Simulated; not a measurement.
The bohrium ion Bh+, configuration [Rn] 5f14 6d6 (not the ground configuration). Method: Dirac Kohn-Sham, LDA (Slater exchange, Perdew-Wang correlation), spin-unpolarised, spherical densities, point nucleus; open shells fill j = l - 1/2 first; computed with a radial shooting solver on a logarithmic mesh with Libxc functionals.

Unscreened Slater integrals over Kohn-Sham orbitals (eV). Large and small components are both included. Empty in this configuration: 7s1/2.

integral,value
"F0(6d5/2,6d5/2)",11.043
"F2(6d5/2,6d5/2)",5.7090
"F4(6d5/2,6d5/2)",3.7467
"F0(6d5/2,6d3/2)",11.468
"F2(6d5/2,6d3/2)",5.9183
"G2(6d5/2,6d3/2)",5.8909
"G4(6d5/2,6d3/2)",3.8745
"F0(6d5/2,5f7/2)",14.158
"F2(6d5/2,5f7/2)",3.8080
"F4(6d5/2,5f7/2)",1.8345
"G1(6d5/2,5f7/2)",1.4423
"G3(6d5/2,5f7/2)",1.2064
"G5(6d5/2,5f7/2)",0.94568
"F0(6d5/2,5f5/2)",14.196
"F2(6d5/2,5f5/2)",3.7013
"F4(6d5/2,5f5/2)",1.7555
"G1(6d5/2,5f5/2)",1.3033
"G3(6d5/2,5f5/2)",1.1164
"G5(6d5/2,5f5/2)",0.88206
"F0(6d5/2,7s1/2)",9.6484
"G2(6d5/2,7s1/2)",3.9553
"F0(6d3/2,6d3/2)",11.950
"F2(6d3/2,6d3/2)",6.2072
"F0(6d3/2,5f7/2)",15.170
"F2(6d3/2,5f7/2)",4.4281
"G3(6d3/2,5f7/2)",1.5299
"G5(6d3/2,5f7/2)",1.1891
"F0(6d3/2,5f5/2)",15.217
"F2(6d3/2,5f5/2)",4.3117
"G1(6d3/2,5f5/2)",1.7088
"G3(6d3/2,5f5/2)",1.4199
"F0(6d3/2,7s1/2)",9.8927
"G2(6d3/2,7s1/2)",3.6312
"F0(5f7/2,5f7/2)",29.134
"F2(5f7/2,5f7/2)",14.668
"F4(5f7/2,5f7/2)",9.6942
"F6(5f7/2,5f7/2)",7.1686
"F0(5f7/2,5f5/2)",29.520
"F2(5f7/2,5f5/2)",14.862
"F4(5f7/2,5f5/2)",9.8256
"G2(5f7/2,5f5/2)",14.824
"G4(5f7/2,5f5/2)",9.8053
"G6(5f7/2,5f5/2)",7.2535
"F0(5f7/2,7s1/2)",11.285
"G3(5f7/2,7s1/2)",0.49476
"F0(5f5/2,5f5/2)",29.921
"F2(5f5/2,5f5/2)",15.077
"F4(5f5/2,5f5/2)",9.9761
"F0(5f5/2,7s1/2)",11.307
"G3(5f5/2,7s1/2)",0.47369
"F0(7s1/2,7s1/2)",8.8547

Timing: the calculation behind this took 0.35 s of wall time on one thread (processor not recorded).
